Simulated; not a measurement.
Consider the substitution at a C–Si bond: `N[SiH](C=O)CCl` + `C#CO` → `C#COC=O` + `N[SiH2]CCl`.

Calculated with an electronic-structure code (gas phase, PBE0-D4/def2-TZVP geometries, no zero-point term in ΔE). CCSD(T)/CBS is the MP2 limit (def2-TZVPP, def2-QZVPP) plus CCSD(T) − MP2 in def2-TZVPP, frozen cores. This one scheme is used for every species. Functionals use def2-TZVPP. One conformer a species, not always the lowest.

`N[SiH](C=O)CCl`:

Z-matrix (Å, degrees):
```
Si
C 1 1.925
N 1 1.701 2 103.1
C 1 1.884 2 107.7 3 -120.4
H 1 1.488 2 110.7 3 123.7
O 2 1.209 1 119.6 3 -2.8
H 2 1.113 1 121.1 3 176.2
H 3 1.009 1 117.0 2 2.9
H 3 1.004 1 124.8 2 155.6
Cl 4 1.790 1 107.4 2 -63.2
H 4 1.090 1 112.3 2 55.2
H 4 1.091 1 113.0 2 178.2
```

`C#CO`:

```xyz
5

C    -0.764   -0.142    0.796
C     0.002    0.159   -0.073
O     0.804    0.556   -1.019
H    -1.442   -0.415    1.568
H     1.400   -0.158   -1.272
```

`C#COC=O`:

```xyz
7

C     0.397    1.170    1.479
C    -0.075    0.303    0.807
O    -0.635   -0.668    0.134
C    -0.247   -0.852   -1.176
O     0.556   -0.200   -1.745
H     0.824    1.946    2.068
H    -0.820   -1.700   -1.567
```

`N[SiH2]CCl`:

```xyz
10

N     0.444    1.150   -1.177
Si   -0.474    0.579    0.148
C     0.051   -1.107    0.817
Cl   -0.041   -2.305   -0.509
H     0.428    0.653   -2.053
H     1.335    1.594   -1.025
H    -1.894    0.443   -0.261
H    -0.323    1.560    1.257
H     1.078   -1.111    1.185
H    -0.604   -1.456    1.618
```

```csv
level,ΔE (kcal/mol),difference from CCSD(T)/CBS
PBE-D4,-6.8,-1.5
r2SCAN-D4,-7.7,-2.4
PBE0-D4,-6.3,-1.0
ωB97X-V,-6.7,-1.4
ωB97M-V,-5.7,-0.4
B2PLYP,-7.4,-2.1
PBE,-7.4,-2.1
PBE0,-6.8,-1.5
HF/def2-TZVPP,-8.2,-2.9
MP2/def2-TZVPP,-7.1,-1.8
SCS-MP2/def2-TZVPP,-7.2,-1.9
CCSD/def2-TZVPP,-6.1,-0.8
HF/def2-QZVPP,-8.2,-2.9
SCS-MP2/def2-QZVPP,-6.6,-1.3
HF/CBS(def2),-8.3,-3.0
MP2/CBS(def2),-6.1,-0.8
CCSD(T)/CBS,-5.3,0
```

Largest T1 diagnostic among the species: 0.016.

The D4 term adds +0.9 kcal/mol with B3LYP and +0.6 kcal/mol with PBE0; it sums over pairs of atoms, weighted by their polarisabilities, and B3LYP, whose exchange is more repulsive, gets the larger term. In def2-TZVPP, CCSD(T) changes the Hartree–Fock value by +1.9 kcal/mol (the triples alone add −0.2 kcal/mol) and MP2 changes it by +1.1 kcal/mol.

B3LYP here is the variant with VWN-RPA as its local correlation; programs differ in this.

CCSD(T)/CBS has its own doubt, a few kJ/mol and more with outer-core shells, so smaller differences from it don't rank the levels.

Wall times of runs on species here (5 to 12 atoms): PBE0-D4/def2-TZVPP single point (4 runs), 0.45 to 3.6 s each on 2 to 4 threads, plus one NVIDIA H100 GPU for one of the runs; wB97X-V/def2-TZVPP single point (4 runs), 1.1 to 12 s each on 2 to 4 threads, plus one NVIDIA H100 GPU for one of the runs; MP2/def2-QZVPP single point (2 runs), 5.5 to 16 s each on 2 threads, plus one NVIDIA H100 GPU for one of the runs; PBE0-D4/def2-TZVP vibrational analysis (2 runs), 10 to 98 s each on 2 to 4 threads. They ran on various AMD EPYC, Arm Neoverse and Intel Xeon processors (where recorded). Some hosts and some GPUs were shared with other jobs. The program was a development build.
